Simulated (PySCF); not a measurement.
Start geometry of `C#C[SiH](C#C)N=C` from a GFN2-xTB structure with every atom displaced at random (by about 0.01 Å) (Å):
```
atom  x, y, z in Å
C1    -0.7571    2.5282    0.9928
C2    -0.6094    1.5577    0.3291
Si3   -0.2580    0.0329   -0.6704
C4    -1.3606   -1.2853   -0.0808
C5    -2.1636   -2.1427    0.2791
N6     1.3289   -0.6583   -0.4687
C7     2.3451   -0.3807    0.2144
H8    -0.9341    3.4249    1.5571
H9    -0.3473    0.3141   -2.0761
H10   -2.8318   -2.8848    0.6216
H11    3.2116   -1.0116    0.1565
H12    2.4160    0.4773    0.9011
```

Task: What comes out of this run: PBE0-D3(BJ)/def2-SVP geometry optimisation, gas phase (PySCF)?

Result: 
```
atom  x, y, z in Å
C1    -0.5588    2.4577    1.0052
C2    -0.4743    1.4539    0.3212
Si3   -0.2418   -0.0710   -0.6800
C4    -1.4425   -1.3320   -0.1197
C5    -2.2489   -2.1596    0.2598
N6     1.3692   -0.7285   -0.5002
C7     2.2763   -0.2510    0.2362
H8    -0.6464    3.3456    1.6066
H9    -0.4577    0.2339   -2.1170
H10   -2.9618   -2.8932    0.5929
H11    3.2682   -0.7382    0.2821
H12    2.1586    0.6546    0.8689
```

The energy falls by 0.197 eV over 7 energy and gradient evaluations, the largest force component goes from 0.0653 to 2.8e-04 Eh/bohr, and the atoms move by 0.194 Å rms after alignment. The bond that changes most is Si3–H9 (SiH silicon to Si–H hydrogen), which lengthens by 0.048 Å. Bonds longer at the end by more than 0.005 Å: 8 of 11; shorter: 2. Among the angles that change most is Si3–N6–C7, from 135.4° to 125.4°. Rotational constants go from 2270, 1950, 1191 to 2508, 1842, 1205 MHz. The orientation of the end geometry is arbitrary; only internal coordinates are fixed.

The run used 127 basis functions and 53 SCF cycles in all. Time: 46 s; peak memory 0.52 GiB. Hardware: one thread, Arm Neoverse V1 (aarch64), shared host.

No PBE0-D3(BJ)/def2-SVP frequencies stand behind this structure, so it isn't proved a minimum. The numbers are those of one conformer.
